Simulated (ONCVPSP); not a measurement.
PBEsol ONCV dataset for cobalt, scalar-relativistic all-electron reference.

ONCVPSP 4.0.1 input, shortened (lines: element, Z, core and valence counts, functional; n l f; lmax; l rc ep ncon nbas qcut; lloc lpopt rc5 dvloc0; l nproj debl; icmod fcfact rcfact), PBEsol, scalar-relativistic:

```
  Co 27.00    4    3  -116133      upf
    1    0    2.00
    2    0    2.00
    2    1    6.00
    3    0    2.00
    3    1    6.00
    3    2    7.00
    4    0    2.00
    2
    0    2.05    0.00    4    6    3.40
    1    0.90    0.00    4    7   10.10
    2    0.90    0.00    4    9   18.90
    2    5    0.90    0.00
    0    1    3.20
    1    2    1.90
    2    0    2.20
    0    0.00    0.00
```

In the p channel the program set the typed energies aside and used -2.407, 0.250 Ha.

Problem. Estimate the cutoffs (Ha) at which the residual kinetic energy of the hardest occupied pseudo-wave falls to 1 and 0.1 mHa per electron.

Solution. 122 Ha and 140 Ha.

Problem. What does a ghost test show?

Solution. Ghosts flagged at negative energy: s at -635.6 eV; GHOST(+) flagged for s at 6.8 eV. A true bound ghost makes a file unfit for plane-wave use.

Its largest configuration-test error is -0.6 meV (3p6 3d7 4s1.5). 3 of 4 tests not solved or not reliable.

Run time: the ONCVPSP run behind this took 2 s on one thread (processor not recorded).
